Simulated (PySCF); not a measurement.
A side-by-side comparison of computed properties.

First species: C6H14SSi2.
Cartesian coordinates in Å at the GFN2-xTB level; atoms count from 1:
```
atom  x, y, z in Å
C1     4.4776    0.9991    0.4977
C2     3.9059   -0.0219    0.2211
Si3    2.9747   -1.5522   -0.2325
S4     1.1330   -1.0071   -1.2076
Si5    0.3565    0.6404   -0.0406
C6     0.5087    0.2522    1.8117
C7    -1.4475    0.8550   -0.5981
C8    -2.3386   -0.3437   -0.2763
C9    -3.7571   -0.1474   -0.7964
H10    4.9897    1.8852    0.7435
H11    2.6656   -2.2908    0.9903
H12    3.6870   -2.3276   -1.2362
H13    1.1591    1.8175   -0.3837
H14    1.5520    0.2398    2.1152
H15   -0.0027    0.9992    2.4107
H16    0.0812   -0.7173    2.0542
H17   -1.4696    1.0257   -1.6758
H18   -1.8646    1.7501   -0.1332
H19   -2.3699   -0.4977    0.8046
H20   -1.9089   -1.2391   -0.7295
H21   -4.2116    0.7327   -0.3455
H22   -3.7507   -0.0136   -1.8760
H23   -4.3746   -1.0115   -0.5616
```

Second species: C7H13FSi2.
Atom-mapped SMILES: `[CH:1]#[C:2][Si@@H:3]([CH3:4])[CH2:5][C@H:6]1[CH2:7][CH2:8][Si@@H:9]1[F:10]` (hydrogens: H11 on C1; H12 on Si3; H13, H14, H15 on C4; H16, H17 on C5; H18 on C6; H19, H20 on C7; H21, H22 on C8; H23 on Si9)

Levels: PBE0/pcSseg-1 for dipole moment, HOMO energy, LUMO energy and HOMO–LUMO gap; GFN2-xTB for rotational constant A and rotational constant C. Geometries: GFN2-xTB. All species are isolated and taken at one optimised geometry, non-relativistic unless stated. Electronic properties by PySCF.

Dipoles, sizes and rotational constants follow the conformer. The torsions of the flexible species, by atom-mapped SMILES:
- `[CH:1]#[C:2][SiH2:3][S:4][Si@H:5]([CH3:6])[CH2:7][CH2:8][CH3:9]`: C2–Si3–S4–Si5 -43°, Si3–S4–Si5–C6 -44°, S4–Si5–C7–C8 64°, Si5–C7–C8–C9 -178°
- `[CH:1]#[C:2][Si@@H:3]([CH3:4])[CH2:5][C@H:6]1[CH2:7][CH2:8][Si@@H:9]1[F:10]`: C2–Si3–C5–C6 -177°, Si3–C5–C6–C7 -177°

Problem. Which of the two has the higher HOMO energy, and by how much?

Solution. The first: -7.12 eV against -7.80 eV, a difference of 0.68 eV.

Problem. Which of the two has the higher rotational constant A, and by how much?

Solution. The first: 1.928 GHz against 1.736 GHz, a difference of 0.192 GHz.

Problem. Which of the two has the higher dipole moment, and by how much?

Solution. The first: 2.05 D against 1.76 D, a difference of 0.29 D.

Problem. Which has the higher HOMO–LUMO gap?

Solution. The second: 8.06 eV against 6.59 eV, a difference of 1.47 eV.

Problem. Which of the two has the higher LUMO energy, and by how much?

Solution. The second: 0.26 eV against -0.53 eV, a difference of 0.79 eV.

On the first: In atomic units the dipole is 0.81 e·bohr (1 au = 2.5417 D). A dipole of 2.05 D is allowed in C1, and pure rotational transitions are dipole-allowed.

On the second: The dipole matches unit charges of opposite sign 0.37 Å apart (1 e·Å = 4.8032 D).

Of two timed runs behind this (PBE0/pcSseg-1 NMR shielding; inputs of 23 atoms), the shorter needed 2 min of wall time and the longer 2.4 min, on one thread of Arm Neoverse N1. The hosts were shared with other jobs.
